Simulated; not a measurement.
Several starts with the same atoms were relaxed. Ge(OMe)4. Multiplicity 1 throughout.

Start A:

```xyz
21

C      0.6875    -0.0608     2.8896
O     -0.4191    -0.3350     2.0409
Ge    -0.4191    -0.3350     0.2951
O      1.2245    -0.3350    -0.2860
C      1.6896     0.0797    -1.5626
O     -1.2416     1.0896    -0.2865
C     -1.0251     2.4235     0.1496
O     -1.2440    -1.7637    -0.2882
C     -1.1689    -2.2987    -1.6011
H      0.3167     0.5555     3.7133
H      1.4821     0.4784     2.3681
H      1.0854    -1.0016     3.2806
H      2.4308     0.8679    -1.4179
H      0.8829     0.4486    -2.1941
H      2.1576    -0.7770    -2.0507
H     -0.9613     2.4816     1.2363
H     -0.1102     2.8302    -0.2855
H     -1.8829     3.0007    -0.1989
H     -1.2477    -1.5213    -2.3637
H     -0.2294    -2.8368    -1.7414
H     -2.0080    -2.9908    -1.6971
```
Charge 0, spin multiplicity 1.

Method: PBE0/def2-SVP, restricted.

|  | start | first stationary point | final structure | point group | ΔE (kcal/mol) |
|---|---|---|---|---|---|
| A | ligands placed rigidly round Ge3: tetrahedral | minimum | same bonds, tetrahedral | S4 | 0.0 |
| B | reference geometry (rough xTB geometry) | minimum | same bonds, tetrahedral | S4 | 0.0 |
| C | ligands placed rigidly round Ge3: seesaw | minimum | same bonds, tetrahedral | S4 | 0.0 |
| D | ligands placed rigidly round Ge3: square planar | minimum | same bonds, tetrahedral; against B: another conformation or arrangement | S4 | 2.0 |

ΔE is the electronic energy of the final structure above the lowest one found. Bonds are judged by distance (1.2 times the sum of covalent radii, 1.32 for bridging hydrogen, 1.5 where pieces are held stiffly; atoms across a flat four-ring of two O, N, S or halogen bridges, and doubly bridged s-block atoms, are not joined). These are local relaxations, not a global search.
